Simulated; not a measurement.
Reactions of `PBS`.

Calculated with an electronic-structure code (gas phase, PBE0-D4/def2-TZVP geometries, no zero-point term in ΔE). CCSD(T)/CBS adds triple-zeta CCSD(T) − MP2 to the extrapolated MP2 energy (def2 sets, frozen cores). This one scheme is used for every species. Functionals use def2-TZVPP. B3LYP here is the variant with VWN-RPA as its local correlation; programs differ in this. Elements past krypton have def2 core potentials. For Te outer-core shells are correlated without core-valence functions, which leaves a few kJ/mol of doubt a bond. Each species was taken in one conformer, which may not be the lowest.

```csv
reaction,CCSD(T)/CBS(def2) (kJ/mol)
`PBS` + HCl → `SBCl` + PH₃,?
`PBS` + `[CH3][Al]([Cl])[O][SiH3]` → `[CH3][Al]([Cl])[BH]S` + `[SiH3]OP`,218
`PBS` + `[AlH2][SiH2]O[SiH3]` → `[SiH3]OBS` + `[AlH2][SiH2]P`,-28
`PBS` + `C[SiH2]O[SiH2]F` → `F[SiH2]OP` + `C[SiH2]BS`,161
`PBS` + `COC[SiH2]F` → `COC[SiH2]P` + `FBS`,0
`PBS` + CH₃NH₂ → `CNP` + `BS`,44
`PBS` + `N=CF` → `F/C=N/P` + `BS`,?
`PBS` + H₂Te → `P[TeH]` + `BS`,?
`PBS` + `O=C=NBCl` → `O=C=NP` + `SBBCl`,152
`PBS` + `BOC` → `BOCBS` + PH₃,18
```

(1) Fill in the missing values. (An estimate is asked.)

Largest T1 diagnostic: 0.017, for `O=C=NP`.

Results:

(1) Computed: `PBS` + HCl → `SBCl` + PH₃: -61.1 kJ/mol; `PBS` + `N=CF` → `F/C=N/P` + `BS`: +49.8 kJ/mol; `PBS` + H₂Te → `P[TeH]` + `BS`: -13.7 kJ/mol.

Wall-clock times of runs on species here (2 to 14 atoms): PBE0-D4/def2-TZVPP single point (28 runs), 0.2 to 6.5 s each; PBE0-D4/def2-TZVP vibrational analysis (24 runs), 1.5 s to 4.7 min each. They ran on 2 to 4 threads of various AMD EPYC, Arm Neoverse and Intel Xeon processors (where recorded). Some hosts were shared, so the times are rough. The program was a development build.
